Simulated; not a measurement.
Geometry (Å), basis def2-TZVPD:
```xyz
4

Sc     0.00000     0.00000     0.00000
F     -1.64066    -0.99239     0.05453
F      0.02528     1.77173    -0.73476
F      1.61538    -0.77935     0.68023
```

Output of a run of the program:

```
WARN dft: RAYON_NUM_THREADS=1 ignored (pool sized by the plan → 1); use --threads N
Functional definition: PBE
integrals: 0.08 GiB planned
1062 factors; their error is unknown
mean field: 0.72 GiB planned
mean field evaluation 1: about -28847.3247 eV, gradient 2.0e1 eV
mean field evaluation 2: about -28842.2441 eV, gradient 4.0e1 eV
mean field evaluation 4: about -28848.9010 eV, gradient 2.0e0 eV
mean field evaluation 8: about -28848.9128 eV, gradient 1.6e-2 eV
mean field evaluation 16: about -28846.9794 eV, gradient 8.6e0 eV
mean field evaluation 32: about -28846.9237 eV, gradient 1.1e-1 eV
mean field evaluation 64: about -28848.5490 eV, gradient 7.1e0 eV
mean field -28848.91281858 eV, -1060.1779915875 hartree, gradient 1.8e-5 eV, S^2 0.750823; 8 other end points of the search recorded, 0 dependent functions left out
the calculation of the forces begins
reference -28848.91286979 eV, -1060.1779934694 hartree; 25, 24 occupied and 143, 144 virtual orbitals, 1062 factors
Total energy: -28848.91286979 eV, -1060.1779934694 hartree
Atom 0 at    -0.000000    -0.000000    -0.000000 Å, force    -0.000053    -0.000032     0.000002 eV/Å
Atom 1 at    -1.640658    -0.992385     0.054531 Å, force     0.012701     0.007682    -0.000422 eV/Å
Atom 2 at     0.025276     1.771734    -0.734763 Å, force    -0.000197    -0.013655     0.005662 eV/Å
Atom 3 at     1.615382    -0.779349     0.680232 Å, force    -0.012451     0.006005    -0.005242 eV/Å
Dipole moment:    -0.000005    -0.000003     0.000000 e Å
```

**Question.** Write an input that produces this run.

**Answer.** This is not unique; one that fits is 
Input:
```yaml
crystal:
  periodic: [false, false, false]
  atoms:
    - {symbol: Sc, position_ang: [-0.00000000, -0.00000000, -0.00000000]}
    - {symbol: F, position_ang: [-1.64065751, -0.99238502, 0.05453133]}
    - {symbol: F, position_ang: [0.02527590, 1.77173437, -0.73476338]}
    - {symbol: F, position_ang: [1.61538161, -0.77934935, 0.68023204]}
basis:
  gaussian:
    orbitals: def2-TZVPD
hamiltonian:
  xc: {name: PBE}
total_charge: -1
magnetization: {spin_polarized: true, initial_magnetization: 1}
output: {forces: true}
```
